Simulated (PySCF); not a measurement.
Radial density of At²⁺ (astatine, charge +2)

UHF, [Xe] 4f14 5d10 6s2 6p3, high-spin 4S determinant. All numbers are calculated (PySCF 2.14, the spin-free X2C one-electron Hamiltonian (Gaussian nucleus), in x2c-TZVPPall (11s7p6d3f, 83 functions)).

```csv
r (bohr),4πr²ρ (e/bohr),4πr²(ρα − ρβ)
0.0120,119.6,0.0109
0.0202,105.5,0.0317
0.0340,143.4,0.0438
0.0573,153.7,-0.0041
0.0963,132.5,0.0331
0.162,136.0,0.0252
0.273,95.17,0.1165
0.458,71.41,-0.0009
0.771,29.58,0.2927
1.30,12.11,0.2732
2.18,3.422,1.7936
3.67,0.3816,0.3229
6.17,0.004320,0.0042
```

Densities and radii are taken from the X2C orbitals without a picture-change correction, which distorts them close to the nucleus.

Spin-orbit coupling, which splits the p, d and f shells strongly at this Z, is absent. Spin-orbit coupling is strong in this species (close to jj coupling), so the high-spin LS determinant is a model state, not a physical level.

(1) Where is the radial spin density 4πr²(ρα − ρβ) most negative, and why is it negative at all?

Answers

(1) Around r = 0.0573 bohr, down to -0.0041 e/bohr: exchange with the open shell polarises the paired shells in an unrestricted calculation.
